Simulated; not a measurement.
S+, 15 electrons, occupied as [Ne] 3s2 3p3.

Method: Dirac Kohn-Sham, B86b exchange with PBE correlation, spin-unpolarised, spherical densities, point nucleus; open shells fill j = l - 1/2 first; computed with a radial shooting solver on a logarithmic mesh with Libxc functionals.

Energy parts (eV):
total: -10851.199
kinetic: 10900.079
electron-nucleus: -25713.406
Hartree: 4650.948
exchange-correlation: -688.820

Orbitals (lengths in bohr, moments of r in powers of bohr):
1s1/2: occ. 2; eigenvalue (eV) -2418.588; <r^2> 0.01263; small-component weight 3.23e-03
2s1/2: occ. 2; eigenvalue (eV) -223.4845; <r^2> 0.2728; small-component weight 4.93e-04
2p1/2: occ. 2; eigenvalue (eV) -169.1356; <r^2> 0.2429; small-component weight 4.71e-04
2p3/2: occ. 4; eigenvalue (eV) -167.8708; <r^2> 0.2453; small-component weight 4.68e-04
3s1/2: occ. 2; eigenvalue (eV) -27.6415; <r^2> 3.092; small-component weight 7.80e-05
3p1/2: occ. 2; eigenvalue (eV) -16.8700; <r^2> 4.208; small-component weight 5.99e-05
3p3/2: occ. 1; eigenvalue (eV) -16.7708; <r^2> 4.239; small-component weight 5.95e-05

The highest occupied level is 3p3/2 at -16.771 eV. For comparison, the ionisation energy in NIST's Atomic Spectra Database is 23.338 eV (measured). In exact Kohn-Sham theory the highest level is minus the ionisation energy, but local and semilocal functionals leave it too shallow, through self-interaction and a potential that decays too fast; potentials with the right tail come closer.

Run on one thread of a shared host, so times are rough (Arm Neoverse N1): 0.1 s of CPU time, 0.1 s wall, 13 iterations on 2476 mesh points.

Beside tabulated values, note that spin-unpolarised runs miss the spin-polarisation part of the exchange energy of open shells.
